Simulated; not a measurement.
Calculated with an electronic-structure code (gas phase, PBE0-D4/def2-TZVP geometries, no zero-point term in ΔE). CBS: MP2 limit from def2 TZ/QZ plus the TZ coupled-cluster correction, frozen cores. Functionals use def2-TZVPP. def2 core potentials past Kr. For Ga, Sn outer-core shells are correlated without core-valence functions, which leaves a few kJ/mol of doubt a bond. Scalar relativity is left out up to krypton. One conformer a species, not always the lowest.

Reaction (ligand exchange at the Si–S bond): `[OH][GaH][S][SiH3]` + `O[CH2][SnH3]` → `[SiH3]O[CH2][SnH3]` + `[OH][GaH][SH]`

```csv
level,ΔE (kJ/mol)
revPBE-D4,-13.1
ωB97X-V,-26.1
PBE,-14.5
CCSD/CBS(def2),-26.9
```

What does CCSD(T)/CBS give? (Best estimate.)

Computed: -24.3 kJ/mol. The listed levels differ from it by 11.2, -1.8, 9.8, -2.6 kJ/mol.

Largest T1 diagnostic among the species: 0.014.

Leaving LDA and LC-ωPBE aside and taking each functional with its dispersion term where it has one, the values, not all of them listed here, spread over 20.8 kJ/mol, from CAM-B3LYP-D4 to revPBE-D4. LDA lies −3.5 kJ/mol from PBE without D4. In def2-TZVPP, CCSD(T) changes the Hartree–Fock value by +11.7 kJ/mol (the triples alone add +2.5 kJ/mol) and MP2 changes it by +13.7 kJ/mol. From BLYP to BHLYP (50 % exact exchange), in def2-TZVPP and without D4, ΔE moves by −4.4 kJ/mol.

CCSD(T)/CBS has its own doubt, a few kJ/mol and more with outer-core shells, so smaller differences from it don't rank the levels.

Wall times of runs on species here (6 to 12 atoms): revPBE-D4/def2-TZVPP single point (4 runs), 1.4 to 2.4 s each; PBE0-D4/def2-TZVPP single point (4 runs), 1.8 to 4 s each; wB97X-V/def2-TZVPP single point (4 runs), 4.3 to 10 s each; PBE0-D4/def2-TZVP vibrational analysis (4 runs), 51 s to 2.2 min each. They ran on 2 to 4 threads of various Arm Neoverse and Intel Xeon processors (where recorded). Some hosts were shared, and the program was a development build.
